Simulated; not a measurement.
Highest harmonic wavenumber: PBE against PBE0 for 9 period-4 main-group species (cm⁻¹; each level at its own relaxed geometries; where no basis is named, def2-TZVP; DFT functionals carry a dispersion term only where D3 is named).

| species | quantity | PBE | PBE0 | PBE − PBE0 |
|---|---|---|---|---|
| [F3Ge]+, singlet | highest mode | 845 | 903 | -58 |
| GaFCl2, singlet | highest mode | 673 | 713 | -40 |
| [GaCl2]+, singlet | highest mode | 584 | 609 | -25 |
| [AlBr2]+, singlet | highest mode | 649 | 673 | -24 |
| [Br3Ge]+, singlet | highest mode | 382 | 404 | -22 |
| GaCl3, singlet | highest mode | 449 | 470 | -21 |
| AlBr3, singlet | highest mode | 490 | 509 | -19 |
| [GaBr2]+, singlet | highest mode | 451 | 470 | -19 |
| GaBr3, singlet | highest mode | 335 | 352 | -17 |

Over these rows PBE lies above PBE0 in 0 and below it in 9. Mean signed difference -27.1 cm⁻¹ (median -21.9), mean absolute 27.1 cm⁻¹. Range: -58 ([F3Ge]+, singlet) to -17 (GaBr3, singlet); nearest: GaBr3, singlet.

Modes are matched by rank, not by symmetry. PBE0 is itself an approximate functional, so these are differences between two approximations. How the rows were picked: each rests on the lowest structure that PBE0 found for a species, here main-group singlets alone with hydrogen on one element at most, and only if it has the bonds drawn (isomer and cluster sets apart). 17 such values of this class stand on points that pass the checks (modes over 15 cm⁻¹, clear bonding, no singlet with degenerate open orbitals and, where defined, T1 under 0.022 for singlets or 0.03 for open shells and <S²> within 0.1 of the pure value); species with a large T1 in CCSD(T) are not taken. For 17 of them PBE reaches like points (same bonds, angles within 12°, torsions within 30°, angle sums at three-coordinate atoms within 8°) that pass too. These 9, one a species, are a random draw from those not tabulated elsewhere. Differences are taken before rounding.
